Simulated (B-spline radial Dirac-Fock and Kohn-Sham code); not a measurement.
**Np²⁰⁺: scattering cross sections and density moments**

System: the Np²⁰⁺ ion in the configuration [Xe] 4f14 5d5.

Calculated with an atomic code on a B-spline grid, using configuration-average Dirac-Fock orbitals.

| Quantity | Value |
| --- | --- |
| Sum of ⟨r⟩ | 23.26 bohr |
| Sum of ⟨r²⟩ | 12.30 bohr² |
| Sum of ⟨1/r⟩ | 785.92 per bohr |
| Langevin diamagnetic susceptibility | -9.74 × 10⁻⁶ cm³/mol |
| Lamb shielding (α²/3)Σ⟨1/r⟩ | 13950 ppm |

Coherent scattering is the Thomson cross section weighted by f₀², without anomalous dispersion; incoherent scattering is Klein-Nishina weighted by S. The Lamb formula is the non-relativistic shielding expression. Electron correlation is left out. A dash stands where the photon energy is too low for the approximation behind that column; near and below the binding energies the other columns are rough too.

```
hν (keV)  coherent (b)  incoherent (b)  incoherent per electron (b)
       1          3517               –                            –
       2          3434               –                            –
  8.0478          2373           6.185                       0.0847
      30         620.4           20.01                        0.274
      50         303.6           25.18                        0.345
     100         100.3           28.25                        0.387
     500         5.632           20.33                        0.279
    1000         1.492           15.18                        0.208
```

Incoherent scattering overtakes coherent scattering between 100 and 500 keV.
